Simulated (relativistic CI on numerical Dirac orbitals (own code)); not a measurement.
## Level scheme of At71+

Computed by Dirac-Coulomb-Breit CI, separate exchange-only KLI orbitals for each configuration, model QED (radiative potential, 1s self-energy scaled to tabulated hydrogen-like ionisation energies), unscaled Slater integrals (own radial code, finite nucleus).

CI space (outside the closed core [Ne]): 3s²3p², 3s²3p3d, 3s3p³, 3s²3d², 3p⁴, 3s3p²3d, 3p²3d², 3s3p3d², 3p³3d, 3s²3d4s, 3s²3d4p, 3s²3p4s, 3s3p3d4s, 3p³4s, 3s3p3d4p, 3s²3p4p, 3p³4p, 3s²3p4d, 3p²3d4s, 3s²3p4f, 3s3p²4s, 3p²3d4p, 3s3p²4p, 3s3p²4d, 3s3p²4f, 3s²4s², 3s²3p5s, 3s²3p5p, 3s²4s4p, 3s²3p5d, 3s²3p5f, 3s²3p5g, 3s²4p², 3s3p4s², 3s3p4s4p, 3s3p²5s. Levels of other configurations are missing.

```tsv
No.	Configuration	Term	J	E (10³ cm⁻¹)	%	Next component (%)	Landé g
41	3s3p²(1D)<2D>3d	³D	2	15341.4	27	18 ⁵P	1.329
42	3s3p²(3P)<2P>3d	³D	1	15348.2	47	15 ¹P	0.852
43	3s3p²(3P)<2P>3d	³F	2	15602.0	28	16 3s²3d² ³F	0.962
44	3s3p²(1D)<2D>3d	³D	1	15618.0	41	24 ¹P	0.976
45	3s3p²(1D)<2D>3d	³P	0	15647.3	44	20 3s²3d² ³P	
46	3s²3d²	³F	2	16019.2	44	16 ¹D	0.846
47	3s3p²(3P)<4P>3d	⁵D	4	16031.8	46	35 ⁵F	1.374
48	3s3p²(3P)<4P>3d	³P	2	16240.7	33	16 ⁵D	1.347
49	3s3p²(1D)<2D>3d	³G	5	16259.5	62	38 ⁵F	1.256
50	3s²3d²	³P	0	16274.2	44	27 3s3p²3d ³P	
51	3s3p²(3P)<4P>3d	³F	3	16333.4	41	28 ⁵P	1.289
52	3s3p²(1D)<2D>3d	³D	3	16438.2	63	11 ¹F	1.281
53	3s3p²(3P)<4P>3d	³P	1	16449.4	35	30 ³D	1.157
54	3s3p²(1D)<2D>3d	³F	4	16473.1	43	33 ¹G	1.165
55	3s3p²(1D)<2D>3d	¹D	2	16509.5	34	21 ³P	1.108
56	3s3p²(3P)<2P>3d	³D	3	16576.6	39	22 ³F	1.183
57	3s3p²(3P)<2P>3d	³F	4	16606.5	50	27 ³G	1.146
58	3s3p²(3P)<4P>3d	³D	1	16630.3	35	26 ¹P	0.982
59	3s3p²(1D)<2D>3d	³S	1	16752.0	26	22 ¹P	1.277
60	3s3p²(3P)<2P>3d	¹F	3	16763.3	36	29 ³F	1.095
61	3s3p²(1D)<2D>3d	³D	2	16763.9	22	21 ³P	1.167
62	3s3p²(3P)<4P>3d	³P	0	16779.8	48	41 ¹S	
63	3s3p²(3P)<2P>3d	³D	2	16857.7	34	30 ³P	1.165
64	3s3p<3P°>3d²(3F)	⁵G°	2	16877.3	18	17 3p³3d ³D°	0.850
65	3p³(2P°)3d	³P°	0	17026.2	50	18 ⁵D°	
66	3p³(2P°)3d	³F°	3	17084.3	20	16 ³G°	1.031
67	3p³(2P°)3d	³D°	1	17097.5	31	24 ³P°	1.051
68	3s3p<3P°>3d²(3F)	⁵G°	2	17104.0	38	22 ³F°	0.684
69	3s²3d²	³F	3	17146.7	72	11 3s3p²3d ³F	1.071
70	3s²3d²	¹G	4	17239.0	63	22 ³F	1.059
71	3s²3d²	³P	2	17252.3	38	20 ¹D	1.163
72	3s3p<3P°>3d²(3F)	⁵G°	3	17253.1	19	18 ³F°	1.002
73	3s²3d²	³P	1	17297.5	79	10 3s3p²3d ³P	1.469
74	3s3p<3P°>3d²(3P)	⁵D°	0	17532.1	41	37 ³P°	
75	3s3p<1P°>3d²(3F)	³D°	1	17555.4	39	32 ⁵F°	0.583
76	3s3p<3P°>3d²(1S)	³P°	1	17619.4	29	20 ⁵D°	1.283
77	3s3p<3P°>3d²(3F)	³D°	2	17644.9	26	18 ⁵F°	1.128
78	3p³(2P°)3d	³F°	4	18278.1	41	19 ⁵D°	1.211
79	3s²3d²	³F	4	18312.7	72	25 ¹G	1.172
80	3s3p<3P°>3d²(3F)	⁵G°	3	18320.4	26	18 ⁵F°	1.108
81	3p³(2D°)3d	³D°	2	18326.2	18	14 ³P°	1.224
82	3s²3d²	¹D	2	18413.7	46	45 ³P	1.196
83	3s3p<3P°>3d²(3P)	⁵D°	1	18423.7	35	32 ⁵P°	1.744
84	3s3p<3P°>3d²(3F)	⁵G°	4	18441.2	38	25 ³G°	1.119
85	3s3p<3P°>3d²(3P)	⁵D°	2	18464.5	20	14 ³D°	1.216
86	3p³(2P°)3d	³D°	3	18540.6	29	14 ¹F°	1.191
87	3s3p<3P°>3d²(3F)	³G°	3	18623.5	43	19 ³F°	0.991
88	3s3p<3P°>3d²(1G)	³G°	5	18633.9	34	30 ³H°	1.109
89	3p³(4S°)3d	³D°	1	18654.6	25	21 ³P°	1.175
90	3s3p<3P°>3d²(1G)	³H°	4	18658.7	48	19 ¹G°	0.931
91	3s²3d²	¹S	0	18676.0	64	32 ³P	
92	3s3p<3P°>3d²(3P)	¹D°	2	18697.3	24	22 ³D°	1.012
93	3s3p³(2P°)	³P°	2	18751.2	50	19 ⁵S°	1.451
94	3s3p<3P°>3d²(3P)	³D°	1	18762.2	52	20 ³P°	0.974
95	3s3p<1P°>3d²(3P)	³P°	0	18793.6	48	25 ¹S°	
96	3s3p<3P°>3d²(3F)	⁵D°	3	18854.3	24	21 ³D°	1.256
97	3s3p<1P°>3d²(3P)	³P°	2	18884.1	22	22 ⁵D°	1.328
98	3s3p<3P°>3d²(1G)	³F°	4	18919.0	42	19 ⁵D°	1.225
99	3s3p<3P°>3d²(3F)	³F°	2	19022.1	22	19 ³D°	1.168
100	3s3p<3P°>3d²(1G)	³G°	3	19035.9	33	25 ¹F°	0.991
101	3s3p³(2P°)	¹P°	1	19095.0	35	25 ³D°	1.172
102	3p²(1S)3d²(3F)	³F	2	19120.6	40	22 ⁵G	0.756
103	3s3p<3P°>3d²(3P)	³D°	1	19123.2	26	18 ¹P°	1.078
104	3p²(3P)3d²(1S)	³P	0	19376.1	58	26 ⁵D	
105	3s3p<3P°>3d²(3F)	⁵D°	4	19772.3	31	27 ³F°	1.277
106	3s3p<3P°>3d²(1D)	³D°	2	19907.0	25	22 ³P°	1.334
107	3s3p<1P°>3d²(3F)	³G°	5	19931.0	36	23 ⁵G°	1.197
108	3s3p3d²	³D°	3	20062.3	28	26 ³F°	1.214
109	3s3p<3P°>3d²(3F)	³G°	4	20085.4	30	23 ³F°	1.063
110	3s3p<1P°>3d²(3F)	³D°	3	20127.3	35	25 ³F°	1.148
```

Energies count from the lowest computed level; ° marks odd parity. Percentages are summed over parent terms; the parents shown are those of the largest component, closed shells are left out there, and <> holds an intermediate term.

The mean weight of the leading LS term, summed over parents, in these 70 levels is 38 %, and that of the leading jj configuration (from the same eigenvectors) 87 %, so jj coupling describes them better and the LS labels are nominal.

At this charge energies of transitions that change n are usually good to better than 1 %, and those within a shell (Δn = 0) to a few per cent.

LS names give the leading component of a level, which can be under half, so a name can repeat, a term be missing and a line seem to break the LS rules.

Time and hardware: the calculation behind this took 2.4 s on one thread (processor not recorded).
